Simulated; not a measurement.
A set of 12 reactions (redistribution), with CCSD(T)/CBS values in kJ/mol:

```json
{"reaction": "`C=C(C)[TeH]` + `OBS[SiH3]` → `OB[TeH]` + `C=C(C)S[SiH3]`", "ΔE": "28.1"}
{"reaction": "`C=C[SiH2][SiH3]` + `[OH][GeH]([F])[SiH2]Cl` → `C=C[SiH2][SiH2]Cl` + `[OH][GeH]([F])[SiH3]`", "ΔE": "-5.3"}
{"reaction": "`[SiH3][O][Cd][Cl]` + `CO[SiH](C)Cl` → `CO[SiH]([SiH3])Cl` + `C[O][Cd][Cl]`", "ΔE": "229.0"}
{"reaction": "`O[B](Cl)[GaH2]` + `F[SiH2]O[SiH3]` → `OB(Cl)O[SiH3]` + `F[SiH2][GaH2]`", "ΔE": "-9.4"}
{"reaction": "`F[SiH](F)S` + `[SiH3]S[SiH2]S` → `F[SiH](F)S[SiH3]` + `S[SiH2]S`", "ΔE": "1.5"}
{"reaction": "`[SiH3][SiH2]C[TeH]` + `O[SiH2]O[SiH2]S` → `[SiH3][SiH2]O[SiH2]S` + `O[SiH2]C[TeH]`", "ΔE": "25.2"}
{"reaction": "`C[S][Zn][OH]` + `FC(F)(F)C1=CC(C(F)(F)F)=[O+][In-]([F])([F])[O]1` → `[OH][Zn-]1[O]C(C(F)(F)F)=CC(C(F)(F)F)=[O+]1` + `C[S][In]([F])[F]`", "ΔE": "-2.7"}
{"reaction": "`NC[SiH2]Cl` + `[SiH3]OP` → `P[SiH2]Cl` + `NCO[SiH3]`", "ΔE": "15.3"}
{"reaction": "`CCS[SiH2]Cl` + `[CH3][Hf]([OH])([F])[Br]` → `CCS[SiH2]C` + `[OH][Hf]([F])([Cl])[Br]`", "ΔE": "-97.3"}
{"reaction": "`C[O][Ga]([CH3])[F]` + `F[CH2][AlH][SiH3]` → `[CH3][Ga]([F])[SiH3]` + `C[O][AlH][CH2]F`", "ΔE": "-96.0"}
{"reaction": "`F[SiH2][SiH2]S` + `[GeH3][CH2][TeH]` → `S[SiH2][SiH2][GeH3]` + `FC[TeH]`", "ΔE": "182.4"}
{"reaction": "`C[SiH2][SiH](C)F` + `BC#N` → `C[SiH](F)C#N` + `B[SiH2]C`", "ΔE": "19.6"}
```

Isolated molecules relaxed with PBE0-D4/def2-TZVP; ΔE leaves out vibrations. CBS: MP2 limit from def2 TZ/QZ plus the TZ coupled-cluster correction, frozen cores. This one scheme is used for every species. Functionals use def2-TZVPP. B3LYP here is the variant with VWN-RPA as its local correlation; programs differ in this. Elements past krypton have def2 core potentials. For Br, Cd, Ga, Ge, Hf, In, Te outer-core shells are correlated without core-valence functions, which leaves a few kJ/mol of doubt a bond. Scalar relativity is left out up to krypton. Each species was taken in one conformer, which may not be the lowest.

**Question.** Give the mean, mean absolute and largest difference (level minus CCSD(T)/CBS, kJ/mol) for: PBE-D4, B3LYP-D4, ωB97X-V, ωB97M-V, PBE, r2SCAN, MP2/def2-TZVPP, SCS-MP2/def2-TZVPP, CCSD/def2-TZVPP, CCSD(T)/def2-TZVPP, HF/def2-QZVPP, MP2/def2-QZVPP, SCS-MP2/def2-QZVPP, MP2/CBS(def2). (Best estimate.)

**Answer.** Computed: 
| level | mean | mean absolute | largest |
| --- | --- | --- | --- |
| PBE-D4 | -7.9 | 11.5 | -37.1 |
| B3LYP-D4 | -4.4 | 5.9 | -17.0 |
| ωB97X-V | -3.5 | 3.9 | -12.6 |
| ωB97M-V | -2.2 | 2.9 | -9.0 |
| PBE | -8.5 | 11.4 | -37.4 |
| r2SCAN | -4.9 | 6.3 | -18.7 |
| MP2/def2-TZVPP | 2.1 | 3.4 | 13.2 |
| SCS-MP2/def2-TZVPP | 1.3 | 3.4 | 10.5 |
| CCSD/def2-TZVPP | -1.3 | 2.0 | -6.9 |
| CCSD(T)/def2-TZVPP | -1.4 | 2.2 | -5.7 |
| HF/def2-QZVPP | -1.1 | 7.4 | 15.6 |
| MP2/def2-QZVPP | 3.1 | 4.0 | 14.8 |
| SCS-MP2/def2-QZVPP | 2.3 | 3.7 | 13.7 |
| MP2/CBS(def2) | 3.4 | 4.3 | 15.3 |

The largest T1 diagnostic in the set is 0.016, for `FC(F)(F)C1=CC(C(F)(F)F)=[O+][In-]([F])([F])[O]1` (customary mark 0.02).

CCSD(T)/CBS is a level of theory with its own doubt, and the functionals carry their triple-zeta basis error, so these figures describe this set and don't rank the functionals.

Wall-clock times of runs on species here (5 to 17 atoms): PBE-D4/def2-TZVPP single point (48 runs), 0.75 to 12 s each on 2 to 11 threads, plus one NVIDIA H100 GPU for 4 of the runs; B3LYP-D4/def2-TZVPP single point (48 runs), 1 to 9.6 s each on 2 to 11 threads, plus one NVIDIA H100 GPU for 4 of the runs; B97M-V/def2-TZVPP single point (34 runs), 2.5 to 16 s each on 2 to 11 threads, plus one NVIDIA H100 GPU for 3 of the runs; MP2/def2-QZVPP single point (45 runs), 4.4 to 46 s each on 2 to 11 threads, plus one NVIDIA H100 GPU for 4 of the runs; PBE0-D4/def2-TZVP relaxation (48 runs), 5.5 s to 1.7 min each on 2 to 11 threads, plus one NVIDIA H100 GPU for 5 of the runs; CCSD(T)/def2-TZVPP single point (46 runs), 2 s to 16 min each on 2 to 11 threads, plus one NVIDIA H100 GPU for 4 of the runs. They ran on various AMD EPYC, Arm Neoverse and Intel Xeon processors (where recorded). Some hosts and some GPUs were shared, so the times are rough. The program was a development build.
